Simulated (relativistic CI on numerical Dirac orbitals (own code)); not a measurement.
## Line list: Electric-dipole lines, Sg VIII

Calculated at this level of theory: Dirac-Coulomb-Breit CI, orbitals from a KLI potential per configuration, a model potential for QED, unscaled Slater integrals (own radial code, finite nucleus).

Configuration list (outside the closed core [Xe] 4f14 5d10): 5f¹³6s²6p⁶, 5f¹⁴6s²6p⁵, 5f¹³6s²6p⁵6d, 5f¹²6s²6p⁶6d, 5f¹²6s²6p⁶7s, 5f¹³6s²6p⁵6f, 5f¹²6s²6p⁶5g, 5f¹³6s²6p⁵7s, 5f¹⁴6s6p⁶, 5f¹³6s6p⁶6d, 5f¹²6s²6p⁶7p, 5f¹³6s²6p⁵6g, 5f¹³6s²6p⁵7p, 5f¹²6s²6p⁶6f, 5f¹¹6s²6p⁶6d7p, 5f¹²6s²6p⁶7d, 5f¹³6s6p⁶6f, 5f¹²6s²6p⁶8s, 5f¹¹6s²6p⁶7s7p, 5f¹³6s²6p⁵7d, 5f¹²6s²6p⁶8p. Double excitations out of closed p, d and f shells are left out; levels of such configurations are missing from the list, as are those of other unlisted configurations, and high levels can miss mixing partners.

```
λ vac (Å)                     Lower                       Upper   A (s⁻¹)  log gf  S velocity/length
   172.70     5f¹³6s²6p⁶ ²F°7/2 [1]    5f¹³6s²6p⁵6d ²F7/2 [349]  2.40e+11    0.93               0.60
   173.09     5f¹³6s²6p⁶ ²F°7/2 [1]    5f¹³6s²6p⁵6d ²D5/2 [347]  1.89e+11    0.71               0.60
   173.80     5f¹³6s²6p⁶ ²F°7/2 [1]    5f¹³6s²6p⁵6d ²G9/2 [340]  2.19e+11    1.00               0.61
   174.14     5f¹³6s²6p⁶ ²F°5/2 [3]    5f¹³6s²6p⁵6d ²G7/2 [396]  2.56e+11    0.97               0.60
   242.66     5f¹³6s²6p⁶ ²F°7/2 [1]    5f¹³6s²6p⁵7s ⁴D5/2 [198]  9.60e+10    0.71               0.59
   243.74     5f¹³6s²6p⁶ ²F°5/2 [3]    5f¹³6s²6p⁵7s ²D3/2 [215]  1.89e+11    0.83               0.56
   245.85     5f¹³6s²6p⁶ ²F°5/2 [3]    5f¹³6s²6p⁵7s ²F5/2 [214]  1.48e+11    0.90               0.56
   246.83     5f¹³6s²6p⁶ ²F°5/2 [3]    5f¹³6s²6p⁵7s ²G7/2 [212]  1.47e+11    1.03               0.59
   247.02     5f¹³6s²6p⁶ ²F°5/2 [3]    5f¹²6s²6p⁶7s ⁴P5/2 [211]  8.25e+10    0.66               0.54
   247.12     5f¹³6s²6p⁶ ²F°7/2 [1]    5f¹³6s²6p⁵7s ²F7/2 [191]  2.00e+11    1.17               0.55
   247.91     5f¹³6s²6p⁶ ²F°7/2 [1]    5f¹²6s²6p⁶7s ²D5/2 [190]  7.53e+10    0.62               0.53
   248.08     5f¹³6s²6p⁶ ²F°7/2 [1]    5f¹³6s²6p⁵7s ²G9/2 [189]  1.51e+11    1.14               0.57
   249.09     5f¹³6s²6p⁶ ²F°7/2 [1]    5f¹²6s²6p⁶6d ²G9/2 [188]  4.55e+10    0.63               0.58
   256.46     5f¹³6s²6p⁶ ²F°5/2 [3]    5f¹²6s²6p⁶7s ²F7/2 [203]  4.54e+10    0.55               0.48
   320.83    5f¹³6s²6p⁵6d ⁴D7/2 [5]   5f¹³6s²6p⁵6f ⁴P°5/2 [368]  3.90e+10    0.56               0.84
   325.98   5f¹³6s²6p⁵6d ²H9/2 [13]  5f¹³6s²6p⁵6f ²H°11/2 [385]  3.02e+10    0.76               0.91
   326.16    5f¹³6s²6p⁵6d ⁴G9/2 [9]  5f¹³6s²6p⁵6f ⁴H°11/2 [373]  2.63e+10    0.70               0.90
   328.91  5f¹³6s²6p⁵6d ⁴I13/2 [16]  5f¹³6s²6p⁵6f ⁴I°15/2 [381]  2.90e+10    0.88               0.95
   341.73  5f¹³6s²6p⁵6d ⁴I15/2 [25]  5f¹³6s²6p⁵6f ⁴K°17/2 [382]  4.48e+10    1.15               0.94
   576.77  5f¹²6s²6p⁶6d ²K15/2 [12]  5f¹²6s²6p⁶7p ²I°13/2 [231]  6.25e+09    0.64               0.88
```

Terms are leading LS components. Brackets give the number of a level in order of energy, since labels repeat. The list gives strong lines, with weight on those to low levels, among the lowest 400 of 4121 levels, so that lines to higher ones, which can be the strongest, are missing. Levels whose partners in the same complex of configurations lie outside the list can be far off, and so can their lines. Rates are taken at the computed energies, electric ones in the length gauge. A velocity-to-length ratio far from 1 marks an uncertain rate.

At this charge configurations can still be misplaced by up to about 7 % of their energy. Levels and lines within the n = 5 or 6 shells can be off by up to 10 % or somewhat more, and those that change n by about 2 %, since core polarisation is missing. Levels that differ in their count of f electrons can be misplaced by several ten thousand cm⁻¹, since the correlation energy of f electrons is missing or only estimated; rates across such gaps can be off by orders of magnitude.

LS names give the leading component of a level, which can be under half, so a name can repeat, a term be missing and a line seem to break the LS rules.

The calculation behind this needed 7.8 s on one thread of Arm Neoverse V1. The host was shared with other jobs.
